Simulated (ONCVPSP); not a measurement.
## How hard is this einsteinium (Es) ONCV potential?

ONCVPSP 4.0.1 input, shortened (lines: element, Z, core and valence counts, functional; n l f; lmax; l rc ep ncon nbas qcut; lloc lpopt rc5 dvloc0; l nproj debl; icmod fcfact rcfact), LDA (Perdew-Zunger), scalar-relativistic:

```
  Es 99.00   12    5        3      upf
    1    0    2.00
    2    0    2.00
    2    1    6.00
    3    0    2.00
    3    1    6.00
    3    2   10.00
    4    0    2.00
    4    1    6.00
    4    2   10.00
    4    3   14.00
    5    0    2.00
    5    1    6.00
    5    2   10.00
    5    3   11.00
    6    0    2.00
    6    1    6.00
    7    0    2.00
    3
    0    2.00    0.00    4    7    7.70
    1    2.15    0.00    3    8    6.90
    2    0.90    0.00    4    7   12.70
    3    1.25    0.00    4    8   14.10
    4    3    0.80    0.00
    0    3    0.90
    1    2    0.50
    2    2    3.60
    3    2    1.70
    1    0.65    0.00
```

In the p channel the program set the typed energies aside and used -0.909, 0.250 Ha. In the d channel the program set the typed energies aside and used -4.832, 0.250 Ha.

Question: For each optimised wave give the share of its norm inside rc, the residual kinetic energy above qcut (Ha) and the cutoffs (Ha) for errors of 10, 1, 0.1 and 0.01 mHa per electron.

Answer:

```tsv
wave	norm inside rc	residual KE	10 mHa	1 mHa	0.1 mHa	0.01 mHa
6s	0.947	1.1e-07	14.1	18.2	21.6	24.4
7s	0.053	2.4e-08	10.8	15.8	19.9	23.2
s projector 3	0.090	7.4e-08	12.8	17.6	21.5	24.6
6p	0.834	1.1e-07	8.9	14.1	17.3	19.8
p projector 2	0.100	8.7e-08	4.7	13.2	16.9	19.6
5d	0.739	4.0e-04	45.9	57.1	180.8	222.4
d projector 2	0.042	6.6e-05	39.8	49.5	74.3	136.2
5f	0.665	7.3e-07	61.3	73.3	83.0	90.5
f projector 2	0.106	3.6e-07	55.9	69.8	80.9	89.5
```

The occupied waves need 73 Ha and 181 Ha for 1 and 0.1 mHa. Note: ghosts flagged at negative energy: s at -511.6 eV, p at -215.8 eV; GHOST(+) flagged for s at 390.4 eV. A true bound ghost makes a file unfit for plane-wave use.

Timing: the ONCVPSP run behind this took 5.5 s of wall time on one thread (processor not recorded).
